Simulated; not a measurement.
## H6OSeSi2: structure from calculated spectroscopic constants

These gas-phase data were calculated for one isomer of H6OSeSi2 at B3LYP-D3(BJ)/def2-SVP (harmonic, unscaled wavenumbers; equilibrium rotational constants with average atomic masses):

```
rotational constants            : 4.979, 1.17, 0.9795 GHz
all wavenumbers above 1500 cm⁻¹ : 2407, 2260, 2251, 2243, 2233, 2228
dipole moment                   : 0.52 D (PBE0/def2-TZVPD)
```

Candidates:

(1) `O[SiH2][Se][SiH3]`, a singlet
(2) `[SiH3]O[SiH2][SeH]`, a singlet

**Question.** Assign the data to one candidate and say why.

**Answer.** Candidate (2). No mode falls between 3300 and 4000 cm⁻¹, where the O–H stretch of (1) would stand.

The same quantities for all candidates:

```
     rotational constants (GHz)         wavenumbers above 1500 cm⁻¹  dipole (D)  E above the lowest, B3LYP-D3(BJ)/def2-SVP (kcal/mol)
(1)          3.872, 1.605, 1.29  3867, 2280, 2245, 2230, 2214, 2205        1.53                                                  10.2
(2)         4.979, 1.17, 0.9795  2407, 2260, 2251, 2243, 2233, 2228        0.52                                                   0.0
```

Harmonic stretches to hydrogen usually lie a few per cent above observed fundamentals. Each candidate is one conformer. Programs: an electronic-structure code.

Time and hardware: 6 timed runs behind this (inputs of 10 atoms) took 20 s to 4.3 min of wall time each (median 3 min), on 2 threads of Intel Xeon at 2.5 GHz (Skylake/Cascade Lake). Launch command: `dft run input.yaml --threads 2 --pin off --max-ram 4350MiB --events-out events.jsonl --progress --plain --runs-dir runs`. The hosts were shared, and the program was a development build.
